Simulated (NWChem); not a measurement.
# GaNH5F; SMILES of its parts N.[F][GaH2]

```xyz
8

Ga    -0.4353     0.2812    -0.0011
H     -0.8574     0.5414     1.5000
H     -1.3891     0.2924    -1.2618
F      1.2454     0.8096    -0.3722
N      0.3073    -1.7486     0.0390
H      1.2881    -1.5520    -0.1678
H     -0.0647    -2.3643    -0.6819
H      0.2481    -2.2178     0.9411
```
Atoms are numbered in this order, from 1.

Level: B3LYP/6-31G* (spherical d) (NWChem), optimised geometry, unscaled harmonic frequencies. 

**Question.** List the harmonic frequencies with IR intensities, and the thermochemistry.

**Answer.** 
```json
[
 {"frequency (cm⁻¹)": "127", "IR intensity (km/mol)": "0.0"},
 {"frequency (cm⁻¹)": "140", "IR intensity (km/mol)": "18.0"},
 {"frequency (cm⁻¹)": "333", "IR intensity (km/mol)": "17.5"},
 {"frequency (cm⁻¹)": "365", "IR intensity (km/mol)": "1.9"},
 {"frequency (cm⁻¹)": "525", "IR intensity (km/mol)": "37.1"},
 {"frequency (cm⁻¹)": "575", "IR intensity (km/mol)": "4.2"},
 {"frequency (cm⁻¹)": "639", "IR intensity (km/mol)": "63.9"},
 {"frequency (cm⁻¹)": "662", "IR intensity (km/mol)": "85.4"},
 {"frequency (cm⁻¹)": "692", "IR intensity (km/mol)": "183.3"},
 {"frequency (cm⁻¹)": "752", "IR intensity (km/mol)": "130.1"},
 {"frequency (cm⁻¹)": "1215", "IR intensity (km/mol)": "206.0"},
 {"frequency (cm⁻¹)": "1687", "IR intensity (km/mol)": "34.6"},
 {"frequency (cm⁻¹)": "1708", "IR intensity (km/mol)": "26.9"},
 {"frequency (cm⁻¹)": "1909", "IR intensity (km/mol)": "313.0"},
 {"frequency (cm⁻¹)": "1916", "IR intensity (km/mol)": "70.9"},
 {"frequency (cm⁻¹)": "3455", "IR intensity (km/mol)": "17.9"},
 {"frequency (cm⁻¹)": "3579", "IR intensity (km/mol)": "45.1"},
 {"frequency (cm⁻¹)": "3601", "IR intensity (km/mol)": "32.6"}
]
```

The zero-point energy is 34.1 kcal/mol, the thermal correction to the enthalpy at 298.15 K (with zero-point energy) is 38.3 kcal/mol and the heat capacity Cv is 19.0 cal/(mol K). The entropy at 298.15 K and 1 atm (symmetry number 1) comes out as 75.2 cal/(mol K). The dipole moment is 5.33 D.

Rigid rotor and harmonic oscillator.
